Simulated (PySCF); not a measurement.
**$^{19}$F chemical shifts**

Computed data (PySCF 2.14.0 with density-fitted response routines): GFN2-xTB structure, σ from GIAO-PBE0/pcSseg-1. One conformer, no relativistic terms, in vacuum, one averaged value for each set of equivalent atoms.

Shieldings were converted by a linear fit to measured shifts: $^{19}$F (scatter 6.0 ppm rms, 7.0 ppm with the 5 outliers that the fit left out vs CFCl3, solution or neat liquid, with a term for F on sp3 carbon). Occasional misses reach two or three times the rms, and more in compound classes unlike the fitted ones.

(1) Give the $^{19}$F shifts of `CC(C)C#C/C=C\CF`, `FC/C(F)=C1/C=CCO1`, `CO/C(F)=C/C#CCF`, `C#C[C@@H]1CCCC[C@@H]1F`.

(2) Order these by $^{19}$F shift, lowest first.
A. F/C([SiH3])=C/C[SiH2]S[SiH3]
B. C=CC[C@@]1(CF)[C@@H]2C[C@@H]21
C. C=C[C@@](F)(C#CC)CC
D. C[Si@H]([SiH3])COCF

Results:

(1) 
| compound | environment | δ (ppm) |
| --- | --- | --- |
| CC(C)C#C/C=C\CF | fluorine on an sp3 carbon | -222.4 |
| [F:1][CH2:2]/[C:3]([F:4])=[C:5]1/[CH:6]=[CH:7][CH2:8][O:9]1 | F4: vinylic fluorine | -157.8 |
| [F:1][CH2:2]/[C:3]([F:4])=[C:5]1/[CH:6]=[CH:7][CH2:8][O:9]1 | F1: fluorine on an sp3 carbon | -202.5 |
| [CH3:1][O:2]/[C:3]([F:4])=[CH:5]/[C:6]#[C:7][CH2:8][F:9] | F4: vinylic fluorine | -86.3 |
| [CH3:1][O:2]/[C:3]([F:4])=[CH:5]/[C:6]#[C:7][CH2:8][F:9] | F9: fluorine on an sp3 carbon | -218.2 |
| C#C[C@@H]1CCCC[C@@H]1F | fluorine on an sp3 carbon | -170.4 |

(2) B (-228.8 ppm, fluorine on an sp3 carbon), C (-169.9 ppm, fluorine on an sp3 carbon), D (-155.1 ppm, fluorine on an sp3 carbon), A (-92.6 ppm, vinylic fluorine).

Timing: 8 timed runs behind this (PBE0/pcSseg-1 NMR shielding; inputs of 15 to 20 atoms) needed 25 to 88 s of wall time each (median 63 s), on one thread of various Arm Neoverse processors. The hosts were shared with other jobs, which can slow a run.
